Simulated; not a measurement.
AlCl2(vinyl) (C₂H₃AlCl₂), 8 atoms. Hardware: 4 threads of Arm Neoverse V2 on a shared host.

Correlated methods freeze 17 core orbitals.

Question: How many basis functions does each of these runs have, and roughly what does it cost? PBE0-D4/def2-SVP, charge 1 doublet at the geometry of the charge 0 singlet, energy with a search over starts; r2SCAN-D4/def2-TZVP, charge 1 doublet at the geometry of the charge 0 singlet, energy, from earlier orbitals; PBE0-D4/def2-TZVP, charge 1 doublet at the geometry of the charge 0 singlet, energy, from earlier orbitals; PBE with 50 % exact exchange/def2-TZVP, charge 0 singlet, energy, from earlier orbitals; B97M-V/def2-TZVP, charge 0 singlet, energy, from earlier orbitals; PBE0-D4/def2-SVP, charge 0 singlet, energy with a search over starts; PBE-D4/def2-TZVPD, charge 0 singlet, energy, from earlier orbitals; HF/STO-3G, charge 0 singlet, energy; BHLYP-D4/def2-TZVP, charge 0 singlet, energy, from earlier orbitals; MP2/def2-TZVP, charge 0 singlet, energy, from earlier orbitals; r2SCAN-D4/def2-TZVP, charge 0 singlet, energy and forces, from earlier orbitals; PBE0-D4/def2-SVP, charge 0 singlet, energy, from earlier orbitals.

Answer: Other jobs shared the machine, so times can vary by a factor of up to 3. A dash marks memory too small to be measured apart from the calling script's.

```tsv
run	functions	fitting or Cholesky vectors	wall time	peak host memory (GiB)
HF/STO-3G, charge 0 singlet, energy	40	464	0.1 s	–
PBE0-D4/def2-SVP, charge 0 singlet, energy, from earlier orbitals	97	925	1.1 s	–
PBE0-D4/def2-SVP, charge 0 singlet, energy with a search over starts	97	925	1.1 s	–
MP2/def2-TZVP, charge 0 singlet, energy, from earlier orbitals	191	1192	1.8 s	–
BHLYP-D4/def2-TZVP, charge 0 singlet, energy, from earlier orbitals	191	1444	2.4 s	–
PBE with 50 % exact exchange/def2-TZVP, charge 0 singlet, energy, from earlier orbitals	191	1444	2.4 s	–
PBE-D4/def2-TZVPD, charge 0 singlet, energy, from earlier orbitals	236	1325	2.5 s	–
r2SCAN-D4/def2-TZVP, charge 0 singlet, energy and forces, from earlier orbitals	191	1263	3.9 s	–
B97M-V/def2-TZVP, charge 0 singlet, energy, from earlier orbitals	191	1263	7 s	–
PBE0-D4/def2-SVP, charge 1 doublet at the geometry of the charge 0 singlet, energy with a search over starts	97	925	11 s	–
PBE0-D4/def2-TZVP, charge 1 doublet at the geometry of the charge 0 singlet, energy, from earlier orbitals	191	1307	12 s	0.92
r2SCAN-D4/def2-TZVP, charge 1 doublet at the geometry of the charge 0 singlet, energy, from earlier orbitals	191	1263	19 s	0.56
```
